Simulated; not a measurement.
CH5FO2Si can be A, `CO[SiH](O)F`, or B, `OC[SiH](O)F`.

Calculated with an electronic-structure code (gas phase, PBE0-D4/def2-TZVP geometries, no zero-point term in ΔE). CCSD(T)/CBS adds triple-zeta CCSD(T) − MP2 to the extrapolated MP2 energy (def2 sets, frozen cores). DFT in def2-TZVPP. B3LYP here is the variant with VWN-RPA as its local correlation; programs differ in this. One conformer a species, not always the lowest.

A:

Z-matrix (Å, degrees):
```
C
O 1 1.412
H 1 1.091 2 108.1
H 1 1.095 2 111.2 3 -119.0
H 1 1.094 2 111.3 3 119.4
Si 2 1.623 1 125.5 3 -176.0
F 6 1.595 2 107.9 1 49.5
O 6 1.619 2 108.8 1 170.5
H 6 1.471 2 114.0 1 -68.9
H 8 0.958 6 118.6 2 -39.6
```

B:

Z-matrix (Å, degrees):
```
C
Si 1 1.875
O 1 1.432 2 108.0
H 1 1.097 2 113.5 3 -124.4
H 1 1.093 2 110.5 3 115.9
F 2 1.604 1 104.9 3 64.4
O 2 1.630 1 109.6 3 -53.8
H 2 1.477 1 116.8 3 -176.5
H 3 0.961 1 108.0 2 -70.1
H 7 0.961 2 115.7 1 34.5
```

Task: Which is lower in electronic energy at CCSD(T)/CBS, and by how much? (Estimate.)

Result: Computed: A, by 31.2 kcal/mol.

Task: Give E(B) − E(A) in kcal/mol with CCSD/def2-TZVPP, CCSD(T)/def2-SVP, PBE-D4, B2PLYP, HF/def2-TZVPP, PBE0-D4, B3LYP-D4. (An estimate is asked.)

Result: Computed: CCSD/def2-TZVPP 32.0, CCSD(T)/def2-SVP 29.9, PBE-D4 27.4, B2PLYP 31.9, HF/def2-TZVPP 36.1, PBE0-D4 29.2, B3LYP-D4 31.1. None reverses the order clearly.

Task: Does the order hold for the free energy at 298.15 K (harmonic terms from PBE0-D4)? (An estimate is asked.)

Result: The calculation gave: Yes: G(B) − G(A) = +31.4 kcal/mol, for one conformer each. Modes under 60 cm⁻¹, often nearly free rotors, make the harmonic entropy too high.

Largest T1 diagnostic: 0.011.

From BLYP to BHLYP (50 % exact exchange), in def2-TZVPP and without D4, E(B) − E(A) moves by +3.3 kcal/mol. In def2-TZVPP, CCSD(T) changes the Hartree–Fock value by −4.8 kcal/mol (the triples alone add −0.6 kcal/mol) and MP2 changes it by −4.1 kcal/mol.

Wall times of runs on species here (10 atoms): PBE-D4/def2-TZVPP single point (2 runs), 2 to 2.3 s each; PBE0-D4/def2-TZVPP single point (2 runs), 2.2 to 2.7 s each; CCSD(T)/def2-SVP single point (2 runs), 3.2 to 3.8 s each; PBE0-D4/def2-TZVP relaxation (2 runs), 37 to 44 s each; PBE0-D4/def2-TZVP vibrational analysis (2 runs), 91 s to 1.8 min each; CCSD(T)/def2-TZVPP single point (2 runs), 2.1 to 2.6 min each. They ran on 4 threads of Arm Neoverse V1 (where recorded). Some hosts were shared, so the times are rough. The program was a development build.
